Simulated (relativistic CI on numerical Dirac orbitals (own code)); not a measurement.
# Level scheme of Mt¹¹⁺

Method of calculation: Dirac-Coulomb-Breit CI, KLI orbitals optimised for each configuration, model QED, unscaled Slater integrals (own radial code, finite nucleus).

Configurations in the expansion (outside the closed core [Xe] 4f14 5d10): 5f¹²6s²6p⁶, 5f¹⁴6s²6p⁴, 5f¹³6s²6p⁵, 5f¹²6s²6p⁵6d, 5f¹⁴6s6p⁵, 5f¹⁴6p⁶, 5f¹³6s²6p⁴6d, 5f¹³6s6p⁶, 5f¹³6s²6p⁴7s, 5f¹²6s²6p⁵6f, 5f¹¹6s²6p⁶6d, 5f¹²6s6p⁶6d, 5f¹²6s²6p⁵7s, 5f¹³6s²6p⁴7p, 5f¹³6s6p⁵6d, 5f¹³6p⁶7s. Levels of other configurations are missing.

| No. | Configuration | Term | J | E (eV) | % | Next component (%) | Lifetime (s) |
| --- | --- | --- | --- | --- | --- | --- | --- |
| 41 | 5f¹³6p⁴(1D)<2F°>6d | ³D° | 3 | 62.6025 | 21 | 21 ³F° | 2.93e-10 |
| 42 | 5f¹³6p⁴(3P)<2D°>6d | ³F° | 2 | 62.6880 | 40 | 21 ³D° | 3.28e-09 |
| 43 | 5f¹³6p⁴(3P)<4G°>6d | ⁵G° | 6 | 62.8634 | 31 | 29 ³H° | 3.68e-08 |
| 44 | 5f¹³6s²6p⁵ | ³F | 2 | 62.9825 | 39 | 36 ¹D | 1.06e-06 |
| 45 | 5f¹³6p⁴(3P)<2D°>6d | ³D° | 1 | 63.1058 | 39 | 22 ³P° | 3.64e-09 |
| 46 | 5f¹³6p⁴(3P)<4D°>6d | ³G° | 5 | 63.1588 | 29 | 21 ³H° | 1.48e-08 |
| 47 | 5f¹³6s²6p⁴6d | ³D° | 2 | 63.4356 | 23 | 21 ³P° | 3.87e-09 |
| 48 | 5f¹³6p⁴(3P)<2D°>6d | ³G° | 4 | 63.6354 | 28 | 19 ³F° | 1.98e-08 |
| 49 | 5f¹³6p⁴(3P)<2D°>6d | ³F° | 3 | 63.8559 | 27 | 16 ³D° | 1.82e-09 |
| 50 | 5f¹³6p⁴(1S)<2F°>6d | ³P° | 2 | 64.5991 | 45 | 22 ³D° | 5.11e-09 |
| 51 | 5f¹³6p⁴(1D)<2G°>6d | ³I° | 7 | 64.8627 | 57 | 34 ⁵H° | 8.32e-07 |
| 52 | 5f¹³6p⁴(3P)<4G°>6d | ⁵I° | 8 | 65.1015 | 71 | 29 ³K° |  |
| 53 | 5f¹³6p⁴(1D)<2F°>6d | ³G° | 3 | 65.4931 | 37 | 22 ⁵G° | 6.40e-10 |
| 54 | 5f¹³6p⁴(1S)<2F°>6d | ³H° | 5 | 65.7469 | 32 | 24 ¹H° | 3.26e-09 |
| 55 | 5f¹³6p⁴(3P)<4D°>6d | ³D° | 3 | 65.8234 | 24 | 21 ³F° | 8.55e-10 |
| 56 | 5f¹³6p⁴(3P)<2D°>6d | ³P° | 1 | 65.8981 | 44 | 18 ³D° | 4.78e-10 |
| 57 | 5f¹³6p⁴(3P)<4F°>6d | ³F° | 4 | 65.9464 | 39 | 22 ¹G° | 1.30e-09 |
| 58 | 5f¹³6p⁴(3P)<4G°>6d | ³H° | 6 | 65.9477 | 43 | 28 ⁵G° | 1.84e-08 |
| 59 | 5f¹³6s²6p⁴6d | ³F° | 2 | 66.0236 | 23 | 15 ⁵G° | 7.54e-10 |
| 60 | 5f¹³6p⁴(1D)<2F°>6d | ³D° | 1 | 66.2378 | 29 | 23 ⁵P° | 1.67e-09 |
| 61 | 5f¹³6p⁴(3P)<2F°>6d | ³P° | 0 | 66.3099 | 53 | 27 ⁵D° | 2.36e-07 |
| 62 | 5f¹³6p⁴(3P)<4D°>6d | ⁵G° | 2 | 66.3565 | 29 | 26 ³F° | 6.06e-10 |
| 63 | 5f¹³6p⁴(1D)<2F°>6d | ³H° | 4 | 66.4167 | 25 | 22 ⁵H° | 8.66e-10 |
| 64 | 5f¹³6p⁴(3P)<2D°>6d | ³D° | 2 | 66.4176 | 34 | 25 ³P° | 1.41e-09 |
| 65 | 5f¹³6p⁴(3P)<4F°>6d | ³G° | 5 | 66.4969 | 38 | 19 ¹H° | 1.88e-08 |
| 66 | 5f¹³6p⁴(3P)<4G°>6d | ⁵H° | 7 | 66.5429 | 57 | 37 ³I° | 5.03e-08 |
| 67 | 5f¹³6p⁴(1D)<2F°>6d | ³H° | 6 | 66.7375 | 46 | 38 ⁵G° | 3.11e-09 |
| 68 | 5f¹³6p⁴(1S)<2F°>6d | ³D° | 3 | 66.7769 | 31 | 27 ³F° | 2.73e-10 |
| 69 | 5f¹³6p⁴(3P)<2G°>6d | ³G° | 4 | 66.9773 | 31 | 27 ³F° | 1.65e-10 |
| 70 | 5f¹³6p⁴(1D)<2H°>6d | ³F° | 3 | 67.0314 | 28 | 24 ³D° | 8.50e-11 |
| 71 | 5f¹³6p⁴(3P)<4G°>6d | ³F° | 2 | 67.0514 | 27 | 21 ⁵G° | 2.20e-10 |
| 72 | 5f¹³6p⁴(3P)<2G°>6d | ³F° | 4 | 67.1199 | 26 | 19 ³H° | 3.85e-10 |
| 73 | 5f¹³6p⁴(3P)<2D°>6d | ³D° | 3 | 67.1262 | 33 | 29 ³F° | 1.77e-10 |
| 74 | 5f¹³6s²6p⁴6d | ³P° | 1 | 67.1435 | 24 | 22 ³D° | 5.16e-10 |
| 75 | 5f¹³6p⁴(3P)<2D°>6d | ³G° | 5 | 67.1655 | 28 | 18 ³H° | 9.87e-10 |
| 76 | 5f¹³6p⁴(3P)<4D°>6d | ³P° | 0 | 67.2289 | 48 | 38 ⁵D° | 4.97e-09 |
| 77 | 5f¹³6p⁴(1S)<2F°>6d | ³F° | 4 | 67.3497 | 29 | 24 ¹G° | 8.98e-10 |
| 78 | 5f¹³6s²6p⁴6d | ³G° | 5 | 67.5844 | 30 | 19 ³H° | 4.81e-09 |
| 79 | 5f¹³6p⁴(3P)<4D°>6d | ⁵F° | 1 | 67.7398 | 39 | 37 ³D° | 4.86e-10 |
| 80 | 5f¹³6s²6p⁴6d | ³D° | 3 | 67.7962 | 19 | 19 ³F° | 1.38e-10 |
| 81 | 5f¹³6p⁴(3P)<4D°>6d | ⁵F° | 2 | 67.8516 | 30 | 19 ³F° | 4.96e-10 |
| 82 | 5f¹³6p⁴(3P)<2G°>6d | ³I° | 6 | 67.8956 | 27 | 22 ³K° | 9.52e-09 |
| 83 | 5f¹³6p⁴(1D)<2D°>6d | ³F° | 4 | 68.0002 | 39 | 26 ³G° | 6.12e-11 |
| 84 | 5f¹³6p⁴(1D)<2G°>6d | ³G° | 3 | 68.3716 | 27 | 15 ⁵G° | 3.03e-10 |
| 85 | 5f¹³6p⁴(1D)<2G°>6d | ³H° | 4 | 68.4148 | 29 | 21 ³F° | 3.94e-09 |

Energies count from the lowest computed level; ° marks odd parity; lifetimes are radiative, by E1, M1, E2, M2 decay to levels of this space only. Percentages are summed over parent terms; the parents shown are those of the largest component, closed shells are left out there, and <> holds an intermediate term.

The mean weight of the leading LS term, summed over parents, in these 45 levels is 34 %, and that of the leading jj configuration (from the same eigenvectors) 79 %, so jj coupling describes them better and the LS labels are nominal.

At this charge transitions that keep the count of f electrons are usually good to a few per cent. Terms inside the open d or f shell come out 10 to 20 % too wide with unscaled integrals. Levels and lines within the n = 5 or 6 shells can be off by up to 10 % or somewhat more, and those that change n by about 2 %, since core polarisation is missing. Levels that differ in their count of f electrons can be misplaced by several ten thousand cm⁻¹, since the correlation energy of f electrons is missing or only estimated; rates across such gaps can be off by orders of magnitude. The computed lowest level isn't the tabulated ground level, which NIST ASD gives as 5f12 3H6; for such ions that label comes from theory and may be the wrong one.

LS names give the leading component of a level, which can be under half, so a name can repeat, a term be missing and a line seem to break the LS rules.

Cost: the calculation behind this took 3.8 s of wall time on one thread (processor not recorded).
